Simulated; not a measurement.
Relaxation path of HfH(OH)3 (start shape: square pyramidal with the centre at the apex). Method: PBE0/def2-TZVP with def2 ECPs, restricted.

```xyz
8

Hf     0.3152     0.0929     1.0444
H      2.1974     0.0929     0.1667
O      0.3152     2.2948     0.0176
H      0.3152     2.2948    -0.9524
O     -1.8867     0.0929     0.0176
H     -1.8867     0.0929    -0.9524
O      0.3152    -2.1091     0.0176
H      0.3152    -2.8521     0.6411
```
Charge 0, spin multiplicity 1.

Energy above the end point at the optimiser's evaluations (trial steps that it rejected included):

```
evaluation | kcal/mol
        1 | ############################## 178.50
        2 | #################### 121.46
        3 | ############ 73.51
        4 | ########### 63.17
        5 | ######### 55.45
        6 | ######## 46.27
        7 | ###### 38.06
        8 | ##### 29.67
        9 | #### 22.00
       10 | ## 13.96
       11 | # 7.17
       12 |  2.88
       13 |  1.24
       14 |  0.53
       15 |  0.16
       16 |  1.39
       17 |  0.05
       18 |  0.01
       19 |  0.00
       20 |  0.00
       21 |  0.00
       22 |  0.00
```

Distances along the way (Å):

```
evaluation  Hf1–O7  Hf1–O5  Hf1–O3
----------  ------  ------  ------
1             2.43    2.43    2.43
5             1.95    1.96    1.95
9             1.99    1.93    1.96
13            1.94    1.92    1.93
17            1.92    1.92    1.92
22            1.92    1.92    1.92
```

Outcome: the intended bonds are there, in a shape that is tetrahedral; minimum (C3). Spin–orbit coupling is left out, which matters for heavy atoms.
